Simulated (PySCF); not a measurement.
## Heavy-atom effects in cyclo-(H2SnNH)3

Bonds: Sn1-N4 2.053 Å, Sn1-N12 2.054 Å, N4-Sn5 2.054 Å, Sn5-N8 2.054 Å, N8-Sn9 2.055 Å, Sn9-N12 2.053 Å. Sn1 carries H2, H3; N4 carries H13; Sn5 carries H6, H7; N8 carries H14; Sn9 carries H10, H11; N12 carries H15.

Method: GIAO shieldings at PBE0/pcSseg-1 (x2c-TZVPall-2c with s functions decontracted on Sn), no solvent, finite nuclei, structure from PBE0-D3(BJ)/def2-SVP; PySCF 2.14.0.

Equivalent atoms are averaged.

Isotropic shieldings, SFX2C-1e:
| atoms | σ (ppm) |
| --- | --- |
| Sn1/Sn5/Sn9 | 2649 |
| N4/N8/N12 | 214.9 |
| H2/H3/H6/H7/H10/H11 | 25.62 |
| H13/H14/H15 | 30.30 |

(1) What does spin–orbit coupling add to each value?

(2) How much does spin–orbit coupling lower the total energy, and what happens to the HOMO–LUMO gap?

Answers

(1) 
```
              atoms  place against the nearest atom past Zn  spin change  σ, full (ppm)
        Sn1/Sn5/Sn9                                  itself         +838           3487
          N4/N8/N12                                  bonded         +5.7          220.6
H2/H3/H6/H7/H10/H11                                  bonded        -1.48          24.14
        H13/H14/H15                            2 bonds away        -0.22          30.08
```

Spin change: spin–orbit X2C less spin-free X2C; at a heavy nucleus it also holds the spin-dependent field terms, which shield all compounds of the element alike (a few ppm at F already). Among H and C the largest spin change is at H2/H3/H6/H7/H10/H11 (bonded): deshielded by 1.48 ppm, so its chemical shift rises against a spin-free estimate.

(2) With screened-nuclear spin–orbit coupling the energy falls by 67.5 eV, nearly all of it in the cores of the heavy atoms; the gap stays at 6.29 eV.

Cost: of two timed runs behind this (inputs of 15 atoms), the shorter took 6.3 min of wall time and the longer 22 min, on one thread of Arm Neoverse V1. The hosts were shared with other jobs, which can slow a run.
